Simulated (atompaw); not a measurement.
Varying the PAW (atompaw) potential for germanium

Base potential:

| Property | Result |
| --- | --- |
| Element | germanium |
| Generator | atompaw 4.2.0.5 |
| Type | PAW |
| Functional | PBEsol |
| Relativity | scalar-relativistic |
| Frozen core | [Ar] 3d10 |
| Valence charge | 4 |
| Reference configuration | 4s2 4p1 (charge +1) |
| Partial waves | 4s (bound): rc 1.65 bohr; 4s channel at -1.15 Ry: rc 2.05 bohr; 4p (bound): rc 2.05 bohr; 4p channel at -0.35 Ry: rc 2.05 bohr |
| Local potential | bessel scheme, radius 2.00 bohr |
| Core correction | smooth core density matched at 1.75 bohr |
| Augmentation charge | sinc compensation charge, radius 1.95 bohr; PAW radius 2.05 bohr; waves and projectors: custom polynom vanderbiltortho |

Cutoffs, loose and tight: the cutoffs (Ry, on a coarse ladder) from which the occupation-weighted sum of valence levels, in a spherical-Bessel basis at the reference potential, stays within 10 and 1 mRy of its value at 400 Ry. They see the waves, projectors and local potential, not the compensation charge or the core. A dash means not determined.

| change | outcome | cutoff, loose | cutoff, tight | bound ghosts |
| --- | --- | --- | --- | --- |
| base | generated | 6 Ry | 18 Ry | none |
| all radii scaled by about 0.76 (s 1.26, p 1.56 bohr); local potential bessel scheme, radius 1.52 bohr; augmentation sinc compensation charge, radius 1.48 bohr; PAW radius 1.56 bohr; waves and projectors: custom polynom vanderbiltortho; core correction smooth core density matched at 1.32 bohr | failed: atompaw: The overlap operator has at least one negative eigenvalue! | – | – | – |
| all radii scaled by about 0.87 (s 1.44, p 1.78 bohr); local potential bessel scheme, radius 1.74 bohr; augmentation sinc compensation charge, radius 1.70 bohr; PAW radius 1.78 bohr; waves and projectors: custom polynom vanderbiltortho; core correction smooth core density matched at 1.52 bohr | failed: atompaw: The overlap operator has at least one negative eigenvalue! | – | – | – |
| all radii scaled by about 1.12 (s 1.86, p 2.30 bohr); local potential bessel scheme, radius 2.24 bohr; augmentation sinc compensation charge, radius 2.18 bohr; PAW radius 2.30 bohr; waves and projectors: custom polynom vanderbiltortho; core correction smooth core density matched at 1.96 bohr | generated | 6 Ry | 18 Ry | none |

Problem. What comes out with this change to the base: all radii scaled by about 0.92 (s 1.52, p 1.90 bohr); local potential bessel scheme, radius 1.86 bohr; augmentation sinc compensation charge, radius 1.80 bohr; PAW radius 1.90 bohr; waves and projectors: custom polynom vanderbiltortho; core correction smooth core density matched at 1.62 bohr?

Solution. outcome: generated; cutoff, loose: 10 Ry; cutoff, tight: 18 Ry; bound ghosts: none.

Problem. What comes out with this change to the base: all radii scaled by about 1.30 (s 2.14, p 2.68 bohr); local potential bessel scheme, radius 2.60 bohr; augmentation sinc compensation charge, radius 2.54 bohr; PAW radius 2.68 bohr; waves and projectors: custom polynom vanderbiltortho; core correction smooth core density matched at 2.28 bohr?

Solution. outcome: generated; cutoff, loose: 6 Ry; cutoff, tight: 12 Ry; bound ghosts: none.

Problem. What comes out with this change to the base: all radii scaled by about 1.20 (s 1.98, p 2.46 bohr); local potential bessel scheme, radius 2.40 bohr; augmentation sinc compensation charge, radius 2.34 bohr; PAW radius 2.46 bohr; waves and projectors: custom polynom vanderbiltortho; core correction smooth core density matched at 2.10 bohr?

Solution. outcome: generated; cutoff, loose: 6 Ry; cutoff, tight: 15 Ry; bound ghosts: none.

Reading the sweep of the scale of all radii (base = 1) (base included, trends over the rows without a ghost): The loose cutoff falls from 10 Ry at 0.92 to 6 Ry at 1.3. A larger radius leaves more room for a smooth pseudo-wave, so fewer plane waves are needed; a smaller one forces it to follow the all-electron wave where it bends sharply. The generation fails at 0.76, 0.87.

Time and hardware: 7 timed runs behind this (2 unconverged or failed) lasted 4.2 to 4.7 s of wall time each (median 4.6 s), on one thread (processor not recorded).
